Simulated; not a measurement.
Results of a calculation; reference values are marked as such.
Tl52+, configuration [Ar] 3d10 4s1.

Code: a radial shooting solver on a logarithmic mesh with Libxc functionals. Model: Dirac Kohn-Sham, SOGGA, spin-unpolarised, spherical densities, finite nucleus; Fermi nuclear charge, rms radius 5.4759 fm.

Energy parts (eV):
part                       energy
total                  -495416.24
kinetic                 580638.26
electron-nucleus      -1155646.78
Hartree                  86817.48
exchange-correlation     -7225.20

Orbitals (lengths in bohr, moments of r in powers of bohr; r(max) is where P^2 peaks):
orbital,occ.,eigenvalue (eV),r(max),small-component weight
1s1/2,2,-88330.37,0.01004,9.51e-02
2s1/2,2,-18059.67,0.05831,2.20e-02
2p1/2,2,-17472.74,0.04273,2.21e-02
2p3/2,4,-15397.45,0.05031,1.95e-02
3s1/2,2,-6339.335,0.1625,7.67e-03
3p1/2,2,-6080.657,0.1513,7.61e-03
3p3/2,4,-5597.323,0.1660,6.91e-03
3d3/2,4,-5181.246,0.1285,6.75e-03
3d5/2,6,-5076.078,0.1325,6.56e-03
4s1/2,1,-3142.951,0.3405,3.53e-03

The highest occupied level is 4s1/2 at -3143.0 eV. The electron density at the nucleus is 2.513e+06 e/bohr^3. Summed over all electrons, <r^2> = 0.7386 bohr^2, which gives a Langevin (diamagnetic) susceptibility term of -0.585 x 10^-6 cm^3/mol.

Timing: the calculation behind this took 0.05 s of wall time on one thread (processor not recorded).
